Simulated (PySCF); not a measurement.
BeCl2, charge +1, doublet, at a GFN2-xTB geometry (such geometries of metal compounds can be far from the true shape) (a state made from the parent by changing its charge; the spin is typed, not shown lowest); M06/def2-SV(P) (PySCF).

A correct input:

Here is a job for PySCF.
```python
from pyscf import gto, scf, dft

mol = gto.Mole()
mol.atom = '''
    Be    0.000000    0.000000    0.000000
    Cl   -0.000000   -0.000000   -1.791578
    Cl    0.000000    0.000000    1.791578
'''
mol.basis = 'def2-sv(p)'
mol.charge = 1
mol.spin = 1
mol.verbose = 4
mol.build()

mf = dft.UKS(mol)
mf.xc = 'm06'
mf.kernel()
```

It converges to -934.51349 Eh.

Edit:
```diff
 mf.xc = 'm06'
+mf.disp = 'd3-bj'
 mf.kernel()
```

What does the program do after this edit?

The dispersion key is misspelt. The program stops before any SCF cycle: `ValueError: Unknown dispersion version d3-bj.`.

Edit:
```diff
-mf = dft.UKS(mol)
+mf = dft.RKS(mol)
 mf.xc = 'm06'
```

What happens when this is run?

A restricted method was typed for an open shell. The run ends without an error, but with the result of another method (restricted open-shell): -934.51209 Eh against -934.51349 Eh for the correct input (0.88 kcal/mol). Signs: <S^2> 0.75 in place of 0.76.

Edit:
```diff
 mol.basis = 'def2-sv(p)'
-mol.charge = 1
 mol.spin = 1
```

What happens when this is run?

The charge was left out. The program stops before any SCF cycle: `RuntimeError: Electron number 38 and spin 1 are not consistent`.

Edit:
```diff
 mol.spin = 1
+mol.max_memory = 4
 mol.build()
```

What happens when this is run?

max_memory was typed in GB, but PySCF reads MB. The run ends without an error and gives nearly the same energy, -22.0 µEh from the correct input's -934.51349 Eh.

Edit:
```diff
 mol.atom = '''
-    Be    0.000000    0.000000    0.000000
-    Cl   -0.000000   -0.000000   -1.791578
-    Cl    0.000000    0.000000    1.791578
+Bex    0.00000000    0.00000000    0.00000000
+Cl   -0.00000000   -0.00000000   -1.79157820
+Cl    0.00000000    0.00000000    1.79157820
 '''
```

What happens when this is run?

The element symbol of atom 1 was typed as Bex. The program stops before any SCF cycle: `RuntimeError: Unsupported atom symbol BEX`.
